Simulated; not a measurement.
Values are calculated unless marked as measured or tabulated.
La I, configuration [Xe] 5d1 6s2 (the NIST ground configuration).

Level of theory: scalar-relativistic Kohn-Sham, PBEsol, spin-unpolarised, spherical densities, finite nucleus; Fermi nuclear charge, rms radius 4.855 fm (a radial shooting solver on a logarithmic mesh with Libxc functionals).

Energy parts (hartree):
total: -8489.6313
kinetic: 8978.6158
electron-nucleus: -20547.9988
Hartree: 3279.5312
exchange-correlation: -199.7795

Orbitals (lengths in bohr, moments of r in powers of bohr; r(max) is where P^2 peaks; r(90%) holds 90 % of the orbital's charge):
| orbital | occ. | eigenvalue (hartree) | r(90%) | <r^4> | <r> | r(max) |
|---|---|---|---|---|---|---|
| 1s | 2 | -1423.315 | 0.0452 | 1.920e-06 | 0.02508 | 0.01608 |
| 2s | 2 | -226.5949 | 0.166 | 0.0003190 | 0.1075 | 0.09098 |
| 2p | 6 | -203.1321 | 0.153 | 0.0002327 | 0.09426 | 0.07314 |
| 3s | 2 | -48.45851 | 0.419 | 0.01310 | 0.2853 | 0.2605 |
| 3p | 6 | -40.96511 | 0.424 | 0.01369 | 0.2833 | 0.2549 |
| 3d | 10 | -30.18730 | 0.407 | 0.01147 | 0.2600 | 0.2101 |
| 4s | 2 | -9.77888 | 0.940 | 0.3395 | 0.6544 | 0.6083 |
| 4p | 6 | -7.34127 | 1.01 | 0.4468 | 0.6933 | 0.6354 |
| 4d | 10 | -3.81356 | 1.15 | 0.7621 | 0.7679 | 0.6719 |
| 5s | 2 | -1.43118 | 2.23 | 10.88 | 1.556 | 1.407 |
| 5p | 6 | -0.82319 | 2.63 | 20.95 | 1.804 | 1.585 |
| 6s | 2 | -0.13616 | 6.43 | 737.4 | 4.398 | 3.807 |
| 5d | 1 | -0.11404 | 4.79 | 233.9 | 3.000 | 2.220 |

The highest occupied level is 5d at -3.103 eV. The density falls to 0.001 e/bohr^3 at r = 5.48 bohr. Summed over all electrons, <r^2> = 94.85 bohr^2, which gives a Langevin (diamagnetic) susceptibility term of -75.1 x 10^-6 cm^3/mol. For comparison, the ionisation energy in NIST's Atomic Spectra Database is 5.577 eV (measured). In exact Kohn-Sham theory the highest level is minus the ionisation energy, but local and semilocal functionals leave it too shallow, through self-interaction and a potential that decays too fast; potentials with the right tail come closer.

Beside tabulated values, note that spin-unpolarised runs miss the spin-polarisation part of the exchange energy of open shells.

Cost: the run behind this took 0.16 s of wall time on one thread (processor not recorded).
